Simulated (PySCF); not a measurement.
**Structure revision by computed shifts**

A compound C$_{7}$H$_{11}$OP gives the data below (simulated from a calculation) and was assigned the structure `C=CC1=C(C(C)C)[P@@H]1=O`.

13C{1H} NMR (computed): δ 84.3 (C), 76.1 (CH), 70.1 (CH2, 2C), 32.7 (CH2, 2C), 24.9 (CH2).

1H NMR (400 MHz, computed): δ 3.96 (m, 4H), 2.41 (m, 2H), 1.57 (m, 4H), 1.41 (t, 1H).

PySCF 2.14.0 with density-fitted response routines calculation with PBE0/pcSseg-1 with gauge-including orbitals and GFN2-xTB geometry; non-relativistic, rapidly exchanging positions averaged, in vacuum, one conformer.

δ = σ(ref) − σ, references computed at the same level: 1H, 13C vs TMS.

(1) Compare with the shifts computed for the proposed structure, pairing carbons in order of shift.

(2) Which isomer fits?

Answers

(1) Mapped SMILES: `[CH2:1]=[CH:2][C:3]1=[C:4]([CH:5]([CH3:6])[CH3:7])[P@@H:8]1=[O:9]`; H(Xn) means a hydrogen on atom n.

```json
{"atom": "C4", "computed for proposal": "176.9", "given list": "84.3", "difference": "+92.6"}
{"atom": "C3", "computed for proposal": "161.6", "given list": "76.1", "difference": "+85.5"}
{"atom": "C1", "computed for proposal": "137.4", "given list": "70.1", "difference": "+67.3"}
{"atom": "C2", "computed for proposal": "129.8", "given list": "70.1", "difference": "+59.7"}
{"atom": "C5", "computed for proposal": "32.4", "given list": "32.7", "difference": "-0.3"}
{"atom": "C7", "computed for proposal": "24.6", "given list": "32.7", "difference": "-8.1"}
{"atom": "C6", "computed for proposal": "22.9", "given list": "24.9", "difference": "-2.0"}
```

The rms difference is 58.6 ppm and the largest +92.6 ppm at C4 (fully substituted alkene carbon). The proposal also would give 7 carbon signals, not 5. The carbon types in order of shift don't match either: C, C, CH2, CH, CH, CH3, CH3 for the proposal against C, CH, CH2, CH2, CH2, CH2, CH2 in the data. The proposal doesn't fit.

(2) SMILES C1CP(CC#C)CCO1.

1. δC 84.3: alkyne carbon; the triple bond shields along its axis, which puts it between sp3 and sp2 carbons.
2. δC 76.1: terminal alkyne carbon; the triple bond shields along its axis, which puts it between sp3 and sp2 carbons.
3. δC 70.1: sp3 CH2 bonded to O; deshielded by the electronegative neighbour.
4. δH 1.41: hydrogen on a terminal alkyne carbon; it lies on the axis of the triple bond, in its shielding cone.

Other isomers checked: CC(=O)CP1CC=CC1 (rms 59.3 ppm); C=CCP=C=C(C)OC (rms 83.9 ppm).

This is the structure that produced the data.

Splittings by 31P in the carbon and heteronuclear signals aren't shown, as no couplings were computed. Shifts are as computed. Against solution values, carbons near 30 ppm lie about +3 ppm off and those near 130 ppm about +5 ppm. Of 1211 compounds with measured shifts, 218 miss one by over three times the rms of a fit or turn the order of signals round; such compounds aren't used in these exercises. No couplings were computed; multiplicities are counted from neighbouring protons, with m where these are inequivalent, close in shift, in a saturated or five-membered ring or joined by F or P, and br s for small geminal =CH2 splittings.

Timing: 4 timed runs behind this (PBE0/pcSseg-1 NMR shielding; inputs of 20 atoms) needed 34 s to 2.1 min of wall time each, on one thread of Arm Neoverse V2 or Intel Xeon 6975P-C (where recorded). Some hosts were shared, so the times are rough.
